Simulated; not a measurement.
Values are calculated unless marked as measured or tabulated.
Species: the plutonium ion Pu29+. Configuration: [Kr] 4d10 4f14 5s2 5p3. Code: a radial shooting solver on a logarithmic mesh with Libxc functionals. Model: scalar-relativistic Kohn-Sham, PBE, spin-polarised, spherical densities, finite nucleus; open shells are filled with parallel spins first (spin-orbit coupling, left out, can overturn this in heavy ions); Fermi nuclear charge, rms radius 5.8948 fm.

X-ray form factor f0, the Fourier transform of the density (f0(0) = 65):

sin(theta)/lambda (1/angstrom)  f0 (electrons)
0.05                                    64.877
0.1                                     64.511
0.15                                    63.908
0.2                                     63.083
0.25                                    62.051
0.3                                     60.833
0.4                                     57.929
0.5                                     54.572
0.6                                     50.960
0.8                                     43.649
1                                       36.969
1.25                                    30.071
1.5                                     24.787
2                                       18.059

The run behind this took 0.25 s (wall time) on one thread (processor not recorded).
